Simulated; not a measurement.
The numbers below are computed, except where a source is named.
All-electron atom: Fm XXXI in [Kr] 4d10 4f14 5s2 5p5 5d2 6p1 (not the ground configuration). Code: a radial shooting solver on a logarithmic mesh with Libxc functionals. Model: Dirac Kohn-Sham, LDA (Slater exchange, Perdew-Zunger correlation), spin-unpolarised, spherical densities, finite nucleus; open shells fill j = l - 1/2 first; Fermi nuclear charge, rms radius 5.89 fm (estimated from 0.836 A^(1/3) + 0.57 fm).

X-ray form factor f0, the Fourier transform of the density (f0(0) = 70):

sin(theta)/lambda (1/angstrom),f0 (electrons)
0.05,69.851
0.1,69.407
0.15,68.683
0.2,67.697
0.25,66.478
0.3,65.056
0.4,61.741
0.5,58.025
0.6,54.148
0.8,46.593
1,39.885
1.25,32.980
1.5,27.573
2,20.170

The run behind this needed 0.21 s (wall time) on one thread (processor not recorded).
